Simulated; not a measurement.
Values are calculated unless marked as measured or tabulated.
The nobelium ion No78+, 24 electrons, occupied as [Ar] 3d6.

Code: a radial shooting solver on a logarithmic mesh with Libxc functionals. Model: scalar-relativistic Kohn-Sham, SCAN, spin-polarised, spherical densities, finite nucleus; open shells are filled with parallel spins first (spin-orbit coupling, left out, can overturn this in heavy ions); meta-GGA in the generalised Kohn-Sham scheme; Fermi nuclear charge, rms radius 5.9 fm (estimated from 0.836 A^(1/3) + 0.57 fm).

Energy parts (Ry):
part                        energy
total                  -59332.7912
kinetic                 76105.0536
electron-nucleus      -141428.2591
Hartree                  6652.4374
exchange-correlation     -662.0231

Orbitals (lengths in bohr, moments of r in powers of bohr; <r^-3> diverges for s and p1/2):
1s up: occ. 1; eigenvalue (Ry) -11495.80; <r> 0.01161; <1/r> 149.9
1s down: occ. 1; eigenvalue (Ry) -11495.72; <r> 0.01161; <1/r> 149.9
2s up: occ. 1; eigenvalue (Ry) -2607.023; <r> 0.04850; <1/r> 35.56
2s down: occ. 1; eigenvalue (Ry) -2604.878; <r> 0.04847; <1/r> 35.59
2p up: occ. 3; eigenvalue (Ry) -2167.871; <r> 0.04666; <1/r> 27.75; <r^-3> 75480
2p down: occ. 3; eigenvalue (Ry) -2165.847; <r> 0.04661; <1/r> 27.77; <r^-3> 75630
3s up: occ. 1; eigenvalue (Ry) -979.4951; <r> 0.1221; <1/r> 13.41
3s down: occ. 1; eigenvalue (Ry) -976.1631; <r> 0.1222; <1/r> 13.38
3p up: occ. 3; eigenvalue (Ry) -856.3996; <r> 0.1270; <1/r> 11.28; <r^-3> 20900
3p down: occ. 3; eigenvalue (Ry) -853.2659; <r> 0.1272; <1/r> 11.25; <r^-3> 20790
3d up: occ. 5; eigenvalue (Ry) -775.2684; <r> 0.1149; <1/r> 10.31; <r^-3> 2119
3d down: occ. 1; eigenvalue (Ry) -771.4147; <r> 0.1152; <1/r> 10.30; <r^-3> 2113

The highest occupied level is 3d down at -10495.6 eV. The electron density at the nucleus is 1.622e+07 e/bohr^3 (large components only). The spin density at the nucleus is -460 e/bohr^3 (1s -138, 2s -1685, 3s 1362). Spin moment in Bohr magnetons: 4.

Cost: the run behind this took 0.15 s of wall time on one thread (processor not recorded).
